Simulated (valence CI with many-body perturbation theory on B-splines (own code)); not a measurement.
# Sg CII: E2, E3, M1, M2 decay

Calculated by configuration interaction combined with many-body perturbation theory (CI+MBPT): three valence electrons over a frozen Dirac-Fock core [He], a basis of 11 s, 11 p, 10 d, 8 f, 5 g, 2 h functions for each j, with the one-electron correlation potential Σ1, the two-electron term Σ2, the three-electron term Σ3, Breit, model QED; selected CI, second order for the rest, scaled by the run's own slope (own B-spline code, finite nucleus).

The last digits are not significant, and no measured levels were compared; by estimate large intervals hold to a few tenths of a per cent, small ones and those within an open d or f shell to about a per cent.

Lines 1 to 50 of 114 in falling wavelength, among levels below 41175 eV, chosen from the decays that carry over 1 % of a level's rate. Wavelengths and rates use the calculated energies. Electric multipoles are in the length gauge with retardation, E1 and E2 with the static RPA response of the core. M1 uses the relativistic operator with retardation. S is in atomic units (e²a₀⁴ for E2 and M2, e²a₀⁶ for E3), for M1 in squared Bohr magnetons. Weak lines are less certain than strong ones. Lines between different terms over intervals too small for the method are left out, as are lines whose strength nearly cancels. The highest levels of a list are the least certain.

Levels are named by their leading jj configuration (3d3/2^4 stands for four electrons in 3d with j = 3/2), which in mixed levels can hold well under half, so a name can repeat and another be missing. Letters in brackets count levels of one name in rising energy.

| λ vac (nm) | Upper | Lower | Type | A (s⁻¹) | S (a.u.) |
| --- | --- | --- | --- | --- | --- |
| 0.1498 | (2s 2p1/2 2p3/2) J=3/2 [a] | (2s 2p1/2^2) J=1/2 | M1 | 2.70e+12 | 1.35e+00 |
| 0.1491 | (2s 2p1/2 2p3/2) J=5/2 | (2s 2p1/2^2) J=1/2 | E2 | 8.44e+10 | 3.33e-06 |
| 0.1472 | (2s 2p3/2 3p3/2) J=7/2 | (2s 2p1/2 3p3/2) J=5/2 | M1 | 2.41e+12 | 2.28e+00 |
| 0.1471 | (2s 2p3/2^2) J=5/2 | (2s 2p1/2 2p3/2) J=5/2 | M1 | 2.24e+12 | 1.58e+00 |
| 0.1471 | (2s 2p3/2 3d5/2) J=9/2 | (2s 2p1/2 3d5/2) J=7/2 | M1 | 2.41e+12 | 2.84e+00 |
| 0.1469 | (2s^2 2p3/2) J=3/2 | (2s^2 2p1/2) J=1/2 | M1 | 2.35e+12 | 1.10e+00 |
| 0.1469 | (2s^2 2p3/2) J=3/2 | (2s^2 2p1/2) J=1/2 | E2 | 1.10e+11 | 2.69e-06 |
| 0.1464 | (2s 2p3/2^2) J=5/2 | (2s 2p1/2 2p3/2) J=3/2 [a] | M1 | 1.72e+12 | 1.20e+00 |
| 0.1405 | (2s 2p1/2 2p3/2) J=5/2 | (2s^2 2p1/2) J=1/2 | M2 | 1.98e+10 | 5.81e-07 |
| 0.1204 | (2s 2p1/2 5g9/2) J=7/2 | (2s 2p1/2 3d5/2) J=3/2 | E2 | 1.00e+13 | 1.81e-04 |
| 0.1204 | (2p1/2^2 5g9/2) J=9/2 | (2p1/2^2 3d5/2) J=5/2 | E2 | 1.24e+13 | 2.79e-04 |
| 0.1203 | (2s 2p1/2 5g9/2) J=9/2 [b] | (2s 2p1/2 3d5/2) J=5/2 [b] | E2 | 1.01e+13 | 2.28e-04 |
| 0.1202 | (2s 2p1/2 5g9/2) J=9/2 [a] | (2s 2p1/2 3d5/2) J=5/2 [a] | E2 | 1.16e+13 | 2.60e-04 |
| 0.1202 | (2s^2 5g9/2) J=9/2 | (2s^2 3d5/2) J=5/2 | E2 | 1.23e+13 | 2.76e-04 |
| 0.1201 | (2s 2p1/2 5g9/2) J=11/2 | (2s 2p1/2 3d5/2) J=7/2 | E2 | 1.23e+13 | 3.31e-04 |
| 0.1147 | (2s 2p1/2 5g7/2) J=5/2 | (2s 2p1/2 3d3/2) J=1/2 | E2 | 7.75e+12 | 8.23e-05 |
| 0.1146 | (2s 2p1/2 5g7/2) J=7/2 [b] | (2s 2p1/2 3d3/2) J=3/2 [b] | E2 | 8.19e+12 | 1.16e-04 |
| 0.1146 | (2p1/2^2 5g7/2) J=7/2 | (2p1/2^2 3d3/2) J=3/2 | E2 | 1.16e+13 | 1.64e-04 |
| 0.1144 | (2s 2p1/2 5g7/2) J=7/2 [a] | (2s 2p1/2 3d3/2) J=3/2 [a] | E2 | 1.07e+13 | 1.50e-04 |
| 0.1144 | (2s^2 5g7/2) J=7/2 | (2s^2 3d3/2) J=3/2 | E2 | 1.16e+13 | 1.62e-04 |
| 0.1144 | (2s 2p1/2 5g7/2) J=9/2 | (2s 2p1/2 3d3/2) J=5/2 | E2 | 1.16e+13 | 2.02e-04 |
| 0.06870 | (2s 2p1/2 3p1/2) J=1/2 [a] | (2s 2p1/2 2p3/2) J=3/2 [a] | E2 | 1.79e+13 | 4.91e-06 |
| 0.06852 | (2s^2 3p1/2) J=1/2 | (2s^2 2p3/2) J=3/2 | E2 | 2.31e+13 | 6.22e-06 |
| 0.06852 | (2s^2 3p1/2) J=1/2 | (2s^2 2p3/2) J=3/2 | M1 | 2.96e+12 | 7.06e-02 |
| 0.06069 | (2s 2p1/2 3p3/2) J=5/2 | (2s 2p1/2 2p3/2) J=3/2 [b] | E2 | 3.53e+12 | 1.56e-06 |
| 0.06030 | (2s 2p3/2 3p3/2) J=7/2 | (2s 2p3/2^2) J=5/2 | E2 | 9.86e+12 | 5.62e-06 |
| 0.06029 | (2s 2p1/2 3p3/2) J=5/2 | (2s 2p1/2 2p3/2) J=5/2 | E2 | 7.67e+12 | 3.27e-06 |
| 0.06028 | (2s 2p1/2 3p3/2) J=3/2 [a] | (2s 2p1/2 2p3/2) J=3/2 [a] | E2 | 1.00e+13 | 2.85e-06 |
| 0.06025 | (2s 2p3/2 3p3/2) J=1/2 [b] | (2s 2p3/2^2) J=3/2 | E2 | 1.73e+13 | 2.45e-06 |
| 0.06021 | (2s^2 3p3/2) J=3/2 | (2s^2 2p3/2) J=3/2 | E2 | 1.38e+13 | 3.90e-06 |
| 0.06018 | (2s 2p1/2 3p3/2) J=5/2 | (2s 2p1/2 2p3/2) J=3/2 [a] | E2 | 1.48e+12 | 6.26e-07 |
| 0.05852 | (2s 2p3/2 3d5/2) J=9/2 | (2s 2p3/2^2) J=5/2 | M2 | 1.64e+12 | 1.00e-06 |
| 0.05852 | (2s 2p3/2 3d5/2) J=9/2 | (2s 2p3/2^2) J=5/2 | E3 | 1.08e+11 | 8.06e-08 |
| 0.04445 | (2s 2p1/2 4p3/2) J=5/2 | (2s 2p1/2 2p3/2) J=5/2 | E2 | 3.11e+12 | 2.89e-07 |
| 0.04441 | (2s^2 4p3/2) J=3/2 | (2s^2 2p3/2) J=3/2 | E2 | 5.60e+12 | 3.45e-07 |
| 0.04407 | (2s 2p1/2 4f7/2) J=5/2 | (2s 2p1/2 2p3/2) J=1/2 | E2 | 4.01e+13 | 3.57e-06 |
| 0.04406 | (2p1/2^2 4f7/2) J=7/2 | (2p1/2^2 2p3/2) J=3/2 | E2 | 6.12e+13 | 7.27e-06 |
| 0.04406 | (2s 2p1/2 4f7/2) J=7/2 [b] | (2s 2p1/2 2p3/2) J=3/2 [b] | E2 | 3.43e+13 | 4.07e-06 |
| 0.04385 | (2s 2p1/2 4f7/2) J=7/2 [a] | (2s 2p1/2 2p3/2) J=3/2 [a] | E2 | 4.67e+13 | 5.41e-06 |
| 0.04385 | (2s 2p1/2 4f7/2) J=9/2 | (2s 2p1/2 2p3/2) J=5/2 | E2 | 6.31e+13 | 9.13e-06 |
| 0.04380 | (2s^2 4f7/2) J=7/2 | (2s^2 2p3/2) J=3/2 | E2 | 6.26e+13 | 7.20e-06 |
| 0.04298 | (2s 2p1/2 3p3/2) J=3/2 [a] | (2s 2p1/2^2) J=1/2 | E2 | 6.56e+12 | 3.43e-07 |
| 0.04293 | (2s 2p1/2 3p3/2) J=5/2 | (2s 2p1/2^2) J=1/2 | E2 | 1.35e+13 | 1.06e-06 |
| 0.04277 | (2s 2p3/2 3p3/2) J=7/2 | (2s 2p1/2 2p3/2) J=5/2 | E2 | 6.44e+12 | 6.58e-07 |
| 0.04277 | (2s 2p3/2 3p3/2) J=7/2 | (2s 2p1/2 2p3/2) J=5/2 | M1 | 1.88e+12 | 4.35e-02 |
| 0.04274 | (2s 2p3/2 3p3/2) J=3/2 [a] | (2s 2p1/2 2p3/2) J=5/2 | E2 | 1.31e+13 | 6.65e-07 |
| 0.04271 | (2s 2p3/2 3p3/2) J=7/2 | (2s 2p1/2 2p3/2) J=3/2 [a] | E2 | 1.07e+13 | 1.09e-06 |
| 0.04271 | (2s^2 3p3/2) J=3/2 | (2s^2 2p1/2) J=1/2 | E2 | 1.77e+13 | 8.99e-07 |
| 0.04271 | (2s^2 3p3/2) J=3/2 | (2s^2 2p1/2) J=1/2 | M1 | 1.82e+12 | 2.10e-02 |
| 0.04266 | (2s 2p3/2 3p3/2) J=1/2 [b] | (2s 2p1/2 2p3/2) J=3/2 [b] | E2 | 1.56e+13 | 3.93e-07 |

Run time: the calculation behind this took 1.8 min on one thread of Intel Xeon Platinum 8259CL (Skylake/Cascade Lake). The host was shared with other jobs.
